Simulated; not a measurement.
Neutral einsteinium, configuration [Rn] 5f11 7s2.

Method: scalar-relativistic Kohn-Sham, AM05, spin-polarised, spherical densities, point nucleus; open shells are filled with parallel spins first (spin-orbit coupling, left out, can overturn this in heavy ions); computed with a radial shooting solver on a logarithmic mesh with Libxc functionals.

Energy parts (eV):
part                       energy
total                  -920170.24
kinetic                1123867.62
electron-nucleus      -2368608.91
Hartree                 338867.01
exchange-correlation    -14295.97

Orbitals (lengths in bohr, moments of r in powers of bohr; r(max) is where P^2 peaks):
| orbital | occ. | eigenvalue (eV) | <1/r> | r(max) |
|---|---|---|---|---|
| 1s down | 1 | -139280.9 | 141.9 | 0.007040 |
| 1s up | 1 | -139280.9 | 141.9 | 0.007040 |
| 2s up | 1 | -26802.65 | 33.43 | 0.04289 |
| 2s down | 1 | -26802.63 | 33.43 | 0.04289 |
| 2p up | 3 | -21594.81 | 26.55 | 0.03758 |
| 2p down | 3 | -21594.78 | 26.55 | 0.03758 |
| 3s up | 1 | -6920.952 | 12.21 | 0.1221 |
| 3s down | 1 | -6920.559 | 12.21 | 0.1221 |
| 3p up | 3 | -5501.651 | 10.30 | 0.1270 |
| 3p down | 3 | -5501.237 | 10.31 | 0.1270 |
| 3d up | 5 | -4418.028 | 9.472 | 0.1042 |
| 3d down | 5 | -4417.691 | 9.472 | 0.1042 |
| 4s up | 1 | -1834.893 | 5.347 | 0.2710 |
| 4s down | 1 | -1834.609 | 5.346 | 0.2710 |
| 4p up | 3 | -1373.334 | 4.591 | 0.2937 |
| 4p down | 3 | -1373.075 | 4.591 | 0.2938 |
| 4d up | 5 | -960.9056 | 4.143 | 0.2962 |
| 4d down | 5 | -960.6170 | 4.143 | 0.2962 |
| 4f up | 7 | -540.8577 | 3.805 | 0.2534 |
| 4f down | 7 | -540.4478 | 3.805 | 0.2534 |
| 5s up | 1 | -420.1663 | 2.470 | 0.5523 |
| 5s down | 1 | -418.9541 | 2.473 | 0.5520 |
| 5p up | 3 | -272.5620 | 2.096 | 0.6189 |
| 5p down | 3 | -271.0624 | 2.099 | 0.6184 |
| 5d up | 5 | -132.1174 | 1.758 | 0.6911 |
| 5d down | 5 | -130.3992 | 1.760 | 0.6903 |
| 6s up | 1 | -59.0030 | 1.044 | 1.160 |
| 6s down | 1 | -57.4621 | 1.039 | 1.162 |
| 6p up | 3 | -25.0914 | 0.7958 | 1.416 |
| 6p down | 3 | -24.0186 | 0.7872 | 1.424 |
| 5f up | 7 | -5.2909 | 1.177 | 0.8480 |
| 7s up | 1 | -4.0295 | 0.3240 | 3.206 |
| 7s down | 1 | -3.9102 | 0.3187 | 3.259 |
| 5f down | 4 | -3.6712 | 1.163 | 0.8477 |
| 6d up | 0 | -0.6913 | 0.3522 | 2.357 |
| 6d down | 0 | -0.4994 | 0.3261 | 2.486 |

The highest occupied level is 5f down at -3.671 eV. The density falls to 0.001 e/bohr^3 at r = 5.04 bohr. Summed over all electrons, <r^2> = 89.02 bohr^2, which gives a Langevin (diamagnetic) susceptibility term of -70.5 x 10^-6 cm^3/mol. For comparison, the ionisation energy in NIST's Atomic Spectra Database is 6.368 eV (measured). In exact Kohn-Sham theory the highest level is minus the ionisation energy, but local and semilocal functionals leave it too shallow, through self-interaction and a potential that decays too fast; potentials with the right tail come closer. Spin moment in Bohr magnetons: 3.

Run time: the calculation behind this took 0.48 s (wall time) on one thread (processor not recorded).
